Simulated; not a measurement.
Reactions of CH$_{3}$F$_{3}$STi, SMILES `C[S][Ti]([F])([F])[F]`.

Gas-phase electronic energies from the program, PBE0-D4/def2-TZVP geometries. CBS: MP2 limit from def2 TZ/QZ plus the TZ coupled-cluster correction, frozen cores. This one scheme is used for every species. DFT in def2-TZVPP. B3LYP here is the variant with VWN-RPA as its local correlation; programs differ in this. Triplets are unrestricted, without spin–orbit coupling. Elements past krypton have def2 core potentials. For Ga, I, Ti outer-core shells are correlated without core-valence functions, which leaves a few kJ/mol of doubt a bond. Scalar relativity is left out up to krypton. Each species was taken in one conformer, which may not be the lowest.

| reaction | B3LYP-D4 (kJ/mol) | CCSD(T)/CBS(def2) (kJ/mol) |
| --- | --- | --- |
| `C[S][Ti]([F])([F])[F]` → `[CH2]` (triplet) + `[F][Ti]([F])([F])[SH]` | 421 | 429 |
| `C[S][Ti]([F])([F])[F]` + `OC(O)I` → `[F][Ti]([F])([F])[I]` + `CSC(O)O` | -48 | -51 |
| `C[S][Ti]([F])([F])[F]` + `[OH][Ga]([F])[SH]` → `C[O][Ga]([F])[SH]` + `[F][Ti]([F])([F])[SH]` | 48 | 55 |
| `C[S][Ti]([F])([F])[F]` + CH₃NH₂ → `C[NH][Ti]([F])([F])[F]` + CH₃SH | 7 | 5 |
| `C[S][Ti]([F])([F])[F]` + HCl → `C[S][Ti]([F])([F])[Cl]` + H–F | 18 | 7 |
| `C[S][Ti]([F])([F])[F]` + HI → `[F][Ti]([F])([F])[I]` + CH₃SH | -40 | -41 |
| `C[S][Ti]([F])([F])[F]` + `OCC(F)(F)F` → `FC(F)(F)C[O][Ti]([F])([F])[F]` + CH₃SH | -43 | -39 |
| `C[S][Ti]([F])([F])[F]` + `[NH2][Al]([Cl])[Cl]` → `C[NH][Al]([Cl])[Cl]` + `[F][Ti]([F])([F])[SH]` | 32 | 36 |
| `C[S][Ti]([F])([F])[F]` + NH₃ → `[NH2][Ti]([F])([F])[F]` + CH₃SH | 22 | 22 |
| `C[S][Ti]([F])([F])[F]` + H₂S → `[F][Ti]([F])([F])[SH]` + CH₃SH | 6 | 7 |

Largest T1 diagnostic: 0.025, for `C[S][Ti]([F])([F])[Cl]`.

Wall-clock times of runs on species here (2 to 12 atoms): PBE0-D4/def2-TZVPP single point (22 runs), 0.15 to 17 s each on 2 to 4 threads, plus one NVIDIA H100 GPU for 2 of the runs; PBE0-D4/def2-TZVP vibrational analysis (20 runs), 1.2 s to 3.7 min each on 2 to 4 threads, plus one NVIDIA H100 GPU for 3 of the runs. They ran on various AMD EPYC, Arm Neoverse and Intel Xeon processors (where recorded). Some hosts and some GPUs were shared, and the program was a development build.
